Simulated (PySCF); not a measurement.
In(H)2(OH)(HOMe) (CH7InO2), SMILES CO.[OH][InH2] (of its parts, which are bonded in the computed structure), neutral, multiplicity 1.

Geometry: B3LYP-D3(BJ)/def2-SVP. The structure was generated by enumeration; whether it is a known compound was not checked. The def2 effective core potentials stand for the cores of In; spin–orbit coupling is left out.

Computed with TDA-PBE0/def2-SVPD (PySCF).

Vertical excitations. The molecule is in vacuum.

```tsv
state	energy (eV)	λ (nm)	f	main pairs
S1	5.94	209	0.003	HOMO→LUMO 70 %, HOMO−1→LUMO 20 %
S2	6.16	201	0.006	HOMO−1→LUMO 57 %, HOMO→LUMO+1 24 %
S3	6.33	196	0.055	HOMO→LUMO+1 39 %, HOMO−1→LUMO+1 20 %, HOMO−1→LUMO 16 %, HOMO→LUMO 13 %
S4	6.48	191	0.030	HOMO−2→LUMO 93 %
S5	6.72	185	0.046	HOMO−1→LUMO+1 59 %, HOMO→LUMO+1 21 %
S6	7.02	177	0.017	HOMO→LUMO+2 68 %, HOMO−1→LUMO+2 18 %
S7	7.17	173	0.032	HOMO−2→LUMO+1 53 %, HOMO→LUMO+3 34 %
S8	7.22	172	0.107	HOMO−1→LUMO+3 27 %, HOMO−1→LUMO+2 26 %, HOMO→LUMO+3 18 %, HOMO−2→LUMO+1 14 %
S9	7.29	170	0.018	HOMO→LUMO+3 30 %, HOMO−1→LUMO+2 20 %, HOMO−1→LUMO+3 15 %, HOMO−2→LUMO+1 14 %
S10	7.43	167	0.038	HOMO−3→LUMO 80 %
T1	5.62	221	0	HOMO→LUMO 57 %, HOMO→LUMO+1 21 %, HOMO−1→LUMO 11 %
T2	5.68	218	0	HOMO−1→LUMO 44 %, HOMO−1→LUMO+1 33 %, HOMO→LUMO+1 12 %
T3	5.81	213	0	HOMO→LUMO+1 26 %, HOMO→LUMO+2 21 %, HOMO→LUMO 17 %, HOMO−1→LUMO+2 14 %
T4	5.99	207	0	HOMO−1→LUMO 30 %, HOMO−1→LUMO+1 16 %, HOMO→LUMO 12 %, HOMO→LUMO+1 12 %
```
Triplets are in the Tamm–Dancoff approximation.
